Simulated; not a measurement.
A made-up structure of C2H5BN (charge +1), singlet:

```json
{"atom": "B1", "x (Å)": "-0.3182", "y (Å)": "-2.0519", "z (Å)": "0.3522"}
{"atom": "C2", "x (Å)": "0.5439", "y (Å)": "0.3481", "z (Å)": "0.2249"}
{"atom": "N3", "x (Å)": "0.0832", "y (Å)": "-0.9926", "z (Å)": "0.3082"}
{"atom": "C4", "x (Å)": "-0.4013", "y (Å)": "1.3294", "z (Å)": "-0.5813"}
{"atom": "H5", "x (Å)": "-0.0591", "y (Å)": "2.3306", "z (Å)": "-0.6449"}
{"atom": "H6", "x (Å)": "-1.3047", "y (Å)": "0.9845", "z (Å)": "-1.0156"}
{"atom": "H7", "x (Å)": "1.5414", "y (Å)": "0.3227", "z (Å)": "-0.2316"}
{"atom": "H8", "x (Å)": "0.6793", "y (Å)": "0.7111", "z (Å)": "1.2515"}
{"atom": "H9", "x (Å)": "-0.7222", "y (Å)": "-3.1277", "z (Å)": "0.3991"}
```

It is relaxed with PBE-D4/def2-SVP and then PBE0-D4/def2-TZVP. Atoms count as bonded within 1.22 times the sum of their covalent radii (H–H: 0.88 Å). The end point is not checked to be a true minimum.

Question: Does its bonding change? (A judgement: the text doesn't fix the answer.)

Answer: The calculation gives: Yes. Formed: C4–H7; broken: C2–H7.

Where it ends: The first stage lowers the energy by 3.42 eV in 29 steps. It ends as C₂H₅BN ([BH][N][CH][CH3]), total charge +1:
```xyz
9
angstrom
B -0.4719 -2.1863 0.5430
C 0.3742 0.2162 0.4186
N -0.0592 -0.9850 0.4655
C 0.0401 1.1747 -0.6202
H -0.3821 2.0673 -0.1344
H -0.6287 0.7832 -1.3818
H 0.9807 1.5394 -1.0597
H 1.0443 0.5350 1.2237
H -0.8552 -3.2902 0.6081
```

Labels in which every atom is bracketed show which atoms are joined, not bond orders.

For scale, one of the runs: PBE0-D4/def2-TZVP relaxation, 154 basis functions, launched by `dft run in.yaml --threads 2 --pin off --events-out ev --progress --plain --max-ram 4352MiB`. The run took about 12 s on 2 CPU threads of an Intel Xeon 6975P-C (shared host).
